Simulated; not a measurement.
Program: an electronic-structure code.

Input:

```yaml
crystal:
  periodic: [false, false, false]
  atoms:
    - { symbol: Si, position_ang: [0.158893, -0.073693, -0.067748] }
    - { symbol: O, position_ang: [0.266696, -0.250324, 1.642009] }
    - { symbol: H, position_ang: [-0.280911, -0.862957, 2.135356] }
    - { symbol: "N", position_ang: [1.763118, -0.002663, -0.686954] }
    - { symbol: H, position_ang: [2.339335, -0.799167, -0.792533] }
    - { symbol: H, position_ang: [2.225505, 0.906699, -0.838746] }
    - { symbol: C, position_ang: [-0.711068, 1.616223, -0.283576] }
    - { symbol: H, position_ang: [-1.687842, 1.610151, 0.202862] }
    - { symbol: H, position_ang: [-0.095375, 2.32221, 0.311305] }
    - { symbol: H, position_ang: [-0.774653, 1.922143, -1.349515] }
    - { symbol: C, position_ang: [-0.804907, -1.55355, -0.881496] }
    - { symbol: H, position_ang: [-1.817217, -1.58709, -0.428966] }
    - { symbol: H, position_ang: [-0.827762, -1.374474, -1.967006] }
    - { symbol: H, position_ang: [-0.374565, -2.563565, -0.608307] }
basis:
  gaussian: { orbitals: "6-31G" }
hamiltonian:
  xc: pbe
  dispersion: d4
md:
  timestep: 0.5
  n_steps: 25
  ensemble: nve
  temperature: 300.0
  initial_velocities: maxwell_boltzmann
  seed: 509458
  friction: 0.01
```

Run as:

```bash
$ dft run input.yaml --threads 1 --pin off --max-ram 2048MiB --backend cpu --events-out ev --progress --plain --runs-dir out
```

Q: What happens when this is run?

A: The program refused the input.

```
Error: invalid value for `md.friction`: only applies to ensemble: nvt_langevin or npt_langevin — drop it or switch ensemble
```

Run time: the PBE-D4/6-31G dynamics run behind this (14 atoms in its input) lasted 0.03 s of wall time on one thread of Arm Neoverse V1. The host was shared, and the program was a development build.
